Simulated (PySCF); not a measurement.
Isomers of H8N2Si2. Isolated molecules, 0 K electronic values unless said otherwise. One relaxed conformer stands for each flexible species; it need not be the lowest. Strings in code marks are SMILES.

The HOMO–LUMO gap from two functionals at the same geometries (PBE0-D4/def2-TZVP), both in PySCF: PBE-D3(BJ)/def2-TZVP and B3LYP-D3(BJ)/def2-TZVP. B3LYP has the VWN-RPA correlation part, as in Gaussian. 

| species | PBE-D3(BJ)/def2-TZVP (eV) | B3LYP-D3(BJ)/def2-TZVP (eV) |
|---|---|---|
| `N[SiH2]N[SiH3]` | 5.57 | 7.30 |
| `[SiH2](N)[SiH2]N` | 4.76 | 6.50 |
| `N[SiH](N)[SiH3]` | 5.00 | 6.77 |

Over these rows, drawn at random from the members with no instability flagged (it was tested for open shells, ions and some series alone), PBE minus B3LYP-D3(BJ): mean -1.75 eV, from -1.77 eV to -1.73 eV.
